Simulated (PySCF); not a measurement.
## `C=C(C)[C@H]1COC(=O)O1`, C6H8O3

Geometry:
| atom | x (Å) | y (Å) | z (Å) |
| --- | --- | --- | --- |
| C1 | 1.748 | -1.475 | 0.000 |
| C2 | 0.955 | -0.420 | -0.095 |
| C3 | 1.408 | 0.987 | 0.136 |
| C4 | -0.510 | -0.586 | -0.435 |
| C5 | -1.430 | -0.380 | 0.796 |
| O6 | -2.120 | 0.818 | 0.512 |
| C7 | -1.833 | 1.242 | -0.733 |
| O8 | -2.298 | 2.210 | -1.235 |
| O9 | -0.954 | 0.425 | -1.330 |
| H10 | 1.395 | -2.474 | -0.187 |
| H11 | 2.784 | -1.374 | 0.269 |
| H12 | 0.797 | 1.473 | 0.897 |
| H13 | 1.305 | 1.561 | -0.784 |
| H14 | 2.447 | 1.009 | 0.450 |
| H15 | -0.682 | -1.556 | -0.911 |
| H16 | -2.155 | -1.190 | 0.917 |
| H17 | -0.864 | -0.257 | 1.723 |

Computed with PySCF 2.14.0, GIAO PBE0/pcSseg-1 magnetisability, rotational g tensor and spin-rotation constants, non-relativistic, gas phase. Geometry: GFN2-xTB.

Task: What are the magnetisability and the molar susceptibility?

Result: Isotropic -1201 × 10⁻³⁰ J/T², or -72.3 × 10⁻⁶ cm³/mol; principal values -1253, -1202, -1149 × 10⁻³⁰ J/T², anisotropy 90 × 10⁻³⁰ J/T² (root of half the summed squared differences of the principal values). The susceptibility is in cgs units.

Task: Split it along the inertial axes a, b, c into diamagnetic and paramagnetic parts about the centre of mass, with the quadrupole moment.

Result: 
| axis | χ (10⁻⁶ cm³/mol) | diamagnetic (10⁻⁶ cm³/mol) | paramagnetic (10⁻⁶ cm³/mol) | summed x² of all electrons (Å²) | quadrupole Θ (D Å) |
| --- | --- | --- | --- | --- | --- |
| a | -70.9 | -464.1 | 393.1 | 213.9 | -9.10 |
| b | -72.9 | -1084.2 | 1011.3 | 67.8 | +6.17 |
| c | -73.2 | -1195.0 | 1121.8 | 41.6 | +2.93 |

Anisotropies 2χaa − χbb − χcc = +4.2 and 2χbb − χaa − χcc = -1.6 × 10⁻⁶ cm³/mol. Θ is traceless in Buckingham's convention.

Task: And the rotational g tensor?

Result: 
```tsv
axis	rotational constant (GHz)	g	nuclear part	electronic part
a	3.4472	-0.0336	0.6031	-0.6367
b	1.2002	-0.0157	0.5545	-0.5702
c	1.0841	-0.0130	0.5584	-0.5714
```
Asymmetric top; isotopes 12C, 1H, 16O; no vibrational averaging.

Run time: the PySCF run behind this (17 atoms in its input) took 28 s of wall time on one thread of AMD EPYC 9R45, with a peak memory of 0.95 GiB. The host was shared with other jobs, which can slow a run.
